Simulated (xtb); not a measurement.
C$_{2}$H$_{6}$BO$_{3}$, charge -1, singlet, from a rough starting geometry (a state made from the parent by changing its charge); xtb with GFN2-xTB.

xtb was given this input:
```
$ xtb mol.xyz --gfn 2 --chrg -1 --opt vtight --json

# file mol.xyz
12

C      1.88844055    -0.11613594     0.60066231
O      0.52020059    -0.12260226     0.42013998
B      0.09885233     0.46571070    -0.96020306
O      0.91973027     0.87190691    -1.80003935
O     -1.28735160     0.36544741    -1.07109488
C     -2.03378684    -0.10035174    -0.04337002
H      2.09297739     0.55236858     1.56821926
H      2.39849121     0.24294218    -0.24103597
H      2.20629410    -1.15336847     0.84171166
H     -3.16736060    -0.07870418    -0.29887484
H     -1.88600256    -1.21673082     0.06879417
H     -1.89995012     0.36839576     0.90127713
```

Problem. Write the output that xtb gives for this input, abridged.

Solution. 
```
   ID    Z sym.   atoms
    1    6 C      1, 6
    2    8 O      2, 4, 5
    3    5 B      3
    4    1 H      7-12

           -------------------------------------------------
          |                Calculation Setup                |
           -------------------------------------------------

           -------------------------------------------------
          |                 G F N 2 - x T B                 |
           -------------------------------------------------

          ...................................................
          :                      SETUP                      :
          :.................................................:
          :  # basis functions                  30          :
          :  # atomic orbitals                  30          :
          :  # shells                           18          :
          :  # electrons                        36          :
          :  max. iterations                   250          :
          :  Hamiltonian                  GFN2-xTB          :
          :  restarted?                      false          :
          :  GBSA solvation                  false          :
          :  PC potential                    false          :
          :  electronic temp.          300.0000000     K    :
          :  accuracy                    1.0000000          :
          :  -> integral cutoff          0.2500000E+02      :
          :  -> integral neglect         0.1000000E-07      :
          :  -> SCF convergence          0.1000000E-05 Eh   :
          :  -> wf. convergence          0.1000000E-03 e    :
          :  Broyden damping             0.4000000          :
          :  net charge                         -1          :
          :  unpaired electrons                  0          :
          ...................................................

 iter      E             dE          RMSdq      gap      omega  full diag
   1    -20.9056848 -0.209057E+02  0.781E+00   10.84       0.0  T
   2    -21.1993826 -0.293698E+00  0.431E+00    7.11       1.0  T
   3    -21.2081148 -0.873220E-02  0.209E+00    8.28       1.0  T
   4    -21.2116641 -0.354930E-02  0.719E-01    7.55       1.0  T
   5    -21.2177769 -0.611280E-02  0.257E-01    7.94       1.0  T
   6    -21.2176565  0.120437E-03  0.119E-01    8.03       1.0  T
   7    -21.2178084 -0.151995E-03  0.480E-02    7.93       1.0  T
   8    -21.2178412 -0.327611E-04  0.161E-02    7.95       1.8  T
   9    -21.2178438 -0.262110E-05  0.312E-03    7.96       9.3  T
  10    -21.2178440 -0.126854E-06  0.811E-04    7.96      35.6  T
  11    -21.2178440 -0.578873E-08  0.170E-04    7.96     170.2  T

   *** convergence criteria satisfied after 11 iterations ***

         :::::::::::::::::::::::::::::::::::::::::::::::::::::
         ::                     SUMMARY                     ::
         :::::::::::::::::::::::::::::::::::::::::::::::::::::
         :: total energy             -21.061175888485 Eh    ::
         :: gradient norm              0.113216533015 Eh/a0 ::
         :: HOMO-LUMO gap              7.959967133304 eV    ::
         ::.................................................::
         :: SCC energy               -21.217837076347 Eh    ::
         :: -> isotropic ES            0.261793083927 Eh    ::
         :: -> anisotropic ES         -0.000878943611 Eh    ::
         :: -> anisotropic XC         -0.002686864158 Eh    ::
         :: -> dispersion             -0.006667499681 Eh    ::
         :: repulsion energy           0.156661187863 Eh    ::
         :: add. restraining           0.000000000000 Eh    ::
         :: total charge              -1.000000000000 e     ::
         :::::::::::::::::::::::::::::::::::::::::::::::::::::

      -----------------------------------------------------------
     |                   =====================                   |
     |                        A N C O P T                        |
     |                   =====================                   |
[...]
 * total energy  :   -21.0741841 Eh     change       -0.1575785E-05 Eh
 * total energy  :   -21.0741859 Eh     change       -0.1857552E-05 Eh
 * total energy  :   -21.0741879 Eh     change       -0.1958055E-05 Eh
 * total energy  :   -21.0741898 Eh     change       -0.1933867E-05 Eh
 * total energy  :   -21.0741913 Eh     change       -0.1454882E-05 Eh
 * total energy  :   -21.0741920 Eh     change       -0.6841592E-06 Eh
 * total energy  :   -21.0741923 Eh     change       -0.2875664E-06 Eh
 * total energy  :   -21.0741924 Eh     change       -0.1643049E-06 Eh
 * total energy  :   -21.0741926 Eh     change       -0.1617007E-06 Eh
 * total energy  :   -21.0741928 Eh     change       -0.1691641E-06 Eh
 * total energy  :   -21.0741929 Eh     change       -0.1422640E-06 Eh
 * total energy  :   -21.0741930 Eh     change       -0.6313483E-07 Eh
   *** GEOMETRY OPTIMIZATION CONVERGED AFTER 21 ITERATIONS ***
         :: total energy             -21.074192956820 Eh    ::
[...]
        19                          0.1273858               3.4663 (LUMO)
        20                          0.2640493               7.1851
        21                          0.2810049               7.6465
        22                          0.2944944               8.0136
        23                          0.3129797               8.5166
        24                          0.3420217               9.3069
        25                          0.3468006               9.4369
        26                          0.3526421               9.5959
        27                          0.3611013               9.8261
        28                          0.4652693              12.6606
        29                          0.5681269              15.4595
        30                          0.9432115              25.6661
      -------------------------------------------------------------
                  HL-Gap            0.2837849 Eh            7.7222 eV
             Fermi-level           -0.0145066 Eh           -0.3947 eV

     #   Z          covCN         q      C6AA      α(0)
     1   6 C        3.636     0.084    19.543     6.360
     2   8 O        1.628    -0.493    22.747     6.438
     3   5 B        2.373     0.534    19.142     8.213
     4   8 O        0.789    -0.714    29.133     7.235
     5   8 O        1.633    -0.459    22.038     6.337
     6   6 C        3.634     0.086    19.524     6.360
     7   1 H        0.923    -0.023     3.483     2.919
     8   1 H        0.923     0.023     2.688     2.564
     9   1 H        0.923    -0.023     3.483     2.919
    10   1 H        0.923    -0.010     3.237     2.814
    11   1 H        0.923    -0.003     3.112     2.759
    12   1 H        0.923    -0.003     3.110     2.758

 Mol. C6AA /au·bohr⁶  :       1487.528194
 Mol. C8AA /au·bohr⁸  :      31712.374232
 Mol. α(0) /au        :         57.673514

Wiberg/Mayer (AO) data.
largest (>0.10) Wiberg bond orders for each atom

 ---------------------------------------------------------------------------
     #   Z sym  total        # sym  WBO       # sym  WBO       # sym  WBO
 ---------------------------------------------------------------------------
     1   6 C    3.980 --     2 O    1.041     7 H    0.975     9 H    0.975
                             8 H    0.971
     2   8 O    1.992 --     1 C    1.041     3 B    0.806
     3   5 B    3.358 --     4 O    1.668     5 O    0.854     2 O    0.806
     4   8 O    1.836 --     3 B    1.668
     5   8 O    2.037 --     6 C    1.036     3 B    0.854
     6   6 C    3.982 --     5 O    1.036    10 H    0.979    12 H    0.975
                            11 H    0.975
     7   1 H    0.999 --     1 C    0.975
     8   1 H    0.999 --     1 C    0.971
     9   1 H    0.999 --     1 C    0.975
    10   1 H    1.000 --     6 C    0.979
    11   1 H    1.000 --     6 C    0.975
    12   1 H    1.000 --     6 C    0.975
 ---------------------------------------------------------------------------

Topologies differ in total number of bonds
Writing topology from bond orders to xtbtopo.mol

molecular dipole:
                 x           y           z       tot (Debye)
 q only:       -0.484      -0.970       2.068
   full:       -0.576      -1.175       2.514       7.204
molecular quadrupole (traceless):
                xx          xy          yy          xz          yz          zz
 q only:        1.728      -1.310       4.367       1.914       6.100      -6.095
  q+dip:        1.754      -1.967       5.959       2.929       8.020      -7.713
   full:        2.311      -1.953       5.735       3.036       8.092      -8.046

optimized geometry written to: xtbopt.xyz

           -------------------------------------------------
          | TOTAL ENERGY              -21.074192956820 Eh   |
          | GRADIENT NORM               0.000046331802 Eh/α |
          | HOMO-LUMO GAP               7.722180492605 eV   |
           -------------------------------------------------
```
